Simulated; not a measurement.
Reactions of CH5NOSi, SMILES `OC1N[SiH2]1`.

Gas-phase electronic energies from the program, PBE0-D4/def2-TZVP geometries. CCSD(T)/CBS adds triple-zeta CCSD(T) − MP2 to the extrapolated MP2 energy (def2 sets, frozen cores). This one scheme is used for every species, atoms too. DFT in def2-TZVPP. Open shells (•) are unrestricted, without spin–orbit coupling. Spin–orbit coupling would lower the free atoms: a little for C, O, Si. Each species was taken in one conformer, which may not be the lowest.

```
                                 reaction  CCSD(T)/CBS(def2) (eV)
`OC1N[SiH2]1` → C• + 5 H• + N• + O• + Si•                       ?
             `OC1N[SiH2]1` → `O[SiH]1CN1`                       ?
`OC1N[SiH2]1` + H–F → `FC1N[SiH2]1` + H₂O                   -0.07
            `OC1N[SiH2]1` → `NC1O[SiH2]1`                   -0.68
             `OC1N[SiH2]1` → `N=C[SiH2]O`                   -1.91
`OC1N[SiH2]1` + H₂S → `SC1N[SiH2]1` + H₂O                   -0.47
                `OC1N[SiH2]1` → `CO[Si]N`                   -2.42
```

(1) Fill in the missing values. (Estimate.)

Largest T1 diagnostic: 0.014, for `NC1O[SiH2]1`.

## Answers

(1) The program gave: `OC1N[SiH2]1` → C• + 5 H• + N• + O• + Si•: +32.31 eV; `OC1N[SiH2]1` → `O[SiH]1CN1`: -1.91 eV.

Wall-clock times of runs on species here (2 to 9 atoms): PBE0-D4/def2-TZVPP single point (10 runs), 0.15 to 4 s each; PBE0-D4/def2-TZVP vibrational analysis (10 runs), 0.8 s to 2.7 min each. They ran on 2 to 4 threads of Arm Neoverse V1 or Arm Neoverse V2 (where recorded). Some hosts were shared, and the program was a development build.
